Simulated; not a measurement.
Bh IV, configuration [Rn] 5f13 6d4 7s1 (not the ground configuration).

All-electron calculation, non-relativistic Kohn-Sham, r2SCAN, spin-polarised, spherical densities, point nucleus; open shells are filled with parallel spins first (spin-orbit coupling, left out, can overturn this in heavy ions); meta-GGA in the generalised Kohn-Sham scheme; relativity is left out, which matters for an element this heavy. Program: a radial shooting solver on a logarithmic mesh with Libxc functionals.

Energy parts (hartree):
part                       energy
total                 -36736.0436
kinetic                36729.8323
electron-nucleus      -86988.1499
Hartree                14079.4467
exchange-correlation    -557.1728

Orbitals (lengths in bohr, moments of r in powers of bohr; r(max) is where P^2 peaks; r(90%) holds 90 % of the orbital's charge):
| orbital | occ. | eigenvalue (hartree) | r(90%) | r(max) |
|---|---|---|---|---|
| 1s up | 1 | -5057.706 | 0.0251 | 0.009380 |
| 1s down | 1 | -5057.706 | 0.0251 | 0.009380 |
| 2s up | 1 | -907.1768 | 0.0899 | 0.05052 |
| 2s down | 1 | -907.1658 | 0.0899 | 0.05052 |
| 2p up | 3 | -881.8783 | 0.0797 | 0.03905 |
| 2p down | 3 | -881.8704 | 0.0797 | 0.03905 |
| 3s up | 1 | -241.9552 | 0.210 | 0.1352 |
| 3s down | 1 | -241.9357 | 0.210 | 0.1352 |
| 3p up | 3 | -229.1914 | 0.203 | 0.1263 |
| 3p down | 3 | -229.1737 | 0.203 | 0.1263 |
| 3d up | 5 | -205.3585 | 0.181 | 0.09796 |
| 3d down | 5 | -205.3422 | 0.181 | 0.09796 |
| 4s up | 1 | -67.52552 | 0.425 | 0.2890 |
| 4s down | 1 | -67.52027 | 0.425 | 0.2890 |
| 4p up | 3 | -61.29589 | 0.426 | 0.2846 |
| 4p down | 3 | -61.28877 | 0.426 | 0.2847 |
| 4d up | 5 | -49.61760 | 0.424 | 0.2708 |
| 4d down | 5 | -49.60598 | 0.424 | 0.2708 |
| 4f up | 7 | -33.25427 | 0.407 | 0.2237 |
| 4f down | 7 | -33.23656 | 0.407 | 0.2238 |
| 5s up | 1 | -16.85982 | 0.834 | 0.5720 |
| 5s down | 1 | -16.80716 | 0.834 | 0.5721 |
| 5p up | 3 | -14.18799 | 0.863 | 0.5825 |
| 5p down | 3 | -14.13519 | 0.863 | 0.5825 |
| 5d up | 5 | -9.37174 | 0.938 | 0.6055 |
| 5d down | 5 | -9.31764 | 0.938 | 0.6055 |
| 5f up | 7 | -3.36678 | 1.18 | 0.6598 |
| 5f down | 6 | -3.30474 | 1.17 | 0.6596 |
| 6s up | 1 | -3.54738 | 1.80 | 1.181 |
| 6s down | 1 | -3.43464 | 1.79 | 1.176 |
| 6p up | 3 | -2.70970 | 1.98 | 1.263 |
| 6p down | 3 | -2.58307 | 1.96 | 1.255 |
| 6d up | 4 | -1.41201 | 2.58 | 1.520 |
| 6d down | 0 | -1.24818 | 2.54 | 1.493 |
| 7s up | 1 | -1.00970 | 3.98 | 2.643 |

The highest occupied level is 7s up at -27.475 eV. The configuration is held as typed, so some empty levels lie below it. The spin density at the nucleus is 29.11 e/bohr^3 (1s 0.12, 2s -0.42, 3s -0.87, 4s 0.29, 5s 0.71, 6s -4.37, 7s 33.65).

Timing: the run behind this took 0.25 s on one thread (processor not recorded).
